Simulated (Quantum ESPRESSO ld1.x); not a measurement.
The numbers below are computed, except where a source is named.
Species: the thorium ion Th4+. Configuration: [Hg] 6p5 5f1 (not the ground configuration). Code: ld1.x of Quantum ESPRESSO 7.5. Model: Dirac Kohn-Sham, PBE, spin-unpolarised, spherical densities, point nucleus; open shells fill j = l - 1/2 first.

X-ray form factor f0, the Fourier transform of the density (f0(0) = 86):

sin(theta)/lambda (1/angstrom)  f0 (electrons)
0.05                                    85.156
0.1                                     82.793
0.15                                    79.341
0.2                                     75.321
0.25                                    71.178
0.3                                     67.202
0.4                                     60.154
0.5                                     54.228
0.6                                     49.120
0.8                                     40.777
1                                       34.428
1.25                                    28.289
1.5                                     23.462
2                                       17.166

Timing: the run behind this took 0.91 s of wall time on one thread (processor not recorded).
